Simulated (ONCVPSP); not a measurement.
ruthenium: ONCV pseudisation with LDA (Perdew-Wang 92), scalar-relativistic reference atom.

ruthenium, optimised norm-conserving Vanderbilt (ONCV), made with ONCVPSP 4.0.1 (LDA (Perdew-Wang 92), scalar-relativistic). Core [Kr], reference 4d7 5s1. Waves: 5s: rc 2.15 bohr, ncon 4, nbas 8, qcut 2.8 1/bohr, 2 projectors, debl 3.4 Ha; p scattering state at 0.09 Ha: rc 2.40 bohr, ncon 4, nbas 7, qcut 4 1/bohr, 2 projectors, debl 3.3 Ha; 4d: rc 2.20 bohr, ncon 4, nbas 9, qcut 6.7 1/bohr, 2 projectors, debl 1.6 Ha. Local part: polynomial inside 1.85 bohr (lpopt 5, dvloc0 0 Ha). Core correction: none.

Q: Estimate the cutoffs (Ha) at which the residual kinetic energy of the hardest occupied pseudo-wave falls to 1 and 0.1 mHa per electron.

A: 17 Ha and 32 Ha. The cutoffs count occupied waves only; projector 2 of the s channel, the hardest unoccupied one, needs 47 Ha at the loose tolerance.

Q: Does the potential have ghost states?

A: Ghosts flagged at negative energy: p at -11.9 eV; GHOST(+) flagged for s at 45.2 eV. A true bound ghost makes a file unfit for plane-wave use.

Its largest configuration-test error is -29 meV (4d6 5s1 5p1). 1 of 4 tests not solved or not reliable.

Time and hardware: the ONCVPSP run behind this took 3.9 s of wall time on one thread (processor not recorded).
